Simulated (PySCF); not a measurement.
## Two-component Hartree-Fock for Fr⁴⁹⁺ (francium, charge +49)

Start: [Kr] 4d2; 4d3/2 filled at m_j = +1/2, +3/2. Calculated with PySCF 2.14 in an uncontracted even-tempered set (16 s from 7.1 bohr⁻², ratio 2.8; 14 p from 9.3 bohr⁻², ratio 2.8; 9 d from 9.3 bohr⁻², ratio 2.8; 3 f from 34 bohr⁻², ratio 3): generalised Hartree-Fock with the X2C-1e Hamiltonian and a Gaussian nucleus; one run each with spin-orbit coupling (SO) switched off, then screened by Boettger's factors.

```tsv
spinor shell	electrons	ε, spin-free (eV)	ε, screened SO (eV)	weight of nominal j (screened SO)	rms radius, screened SO (bohr)
1s1/2	2	-104264.9	-104206.5	1.000	0.0166
2s1/2	2	-21302.1	-21282.0	1.000	0.0672
2p1/2	2	-18432.4	-20559.4	1.000	0.0565
3s1/2	2	-7142.9	-7135.1	1.000	0.169
3p1/2	2	-6314.3	-6814.5	1.000	0.161
3p3/2	4	-6314.3	-6120.6	1.000	0.178
3d3/2	4	-5537.0	-5622.2	1.000	0.154
3d5/2	6	-5537.0	-5473.0	1.000	0.159
4s1/2	2	-3273.4	-3270.3	1.000	0.355
4p1/2	2	-2968.5	-3135.8	1.000	0.349
4p3/2	4	-2968.5	-2902.4	1.000	0.376
4d3/2	2	-2683.5	-2708.2	0.999	0.358
```

Task: Where does 2p3/2 lie, and what is the 2p spin-orbit splitting (screened SO)?

Result: At -17639.7 eV, 2919.7 eV above 2p1/2.

```tsv
quantity	spin-free	screened SO
E (hartree)	-22516.68495	-22576.02071
M_J	2	2
⟨J²⟩	8.001	6.006
⟨L²⟩	12.001	10.190
⟨S²⟩	2.000	1.640
```

Each row is a mean over spinors that exchange with the open shell spreads, by up to 21.087 eV (4p1/2).

Breit and QED terms are absent; they matter most for the inner s and p1/2 levels.

Densities and radii are taken from the X2C orbitals without a picture-change correction, which distorts them close to the nucleus.

Without spin-orbit coupling the j labels of p, d and f shells carry no meaning; the spin-free column gives the mean over the occupied spinors of each nl shell, and its ⟨J²⟩ belongs to a mixture of degenerate components.

Time and hardware: of two timed runs behind this, the shorter took 7.3 s of wall time and the longer 20 s, on one thread of Arm Neoverse V1. The hosts were shared, so the times are rough. Work shared with other runs, such as the integrals, isn't counted.
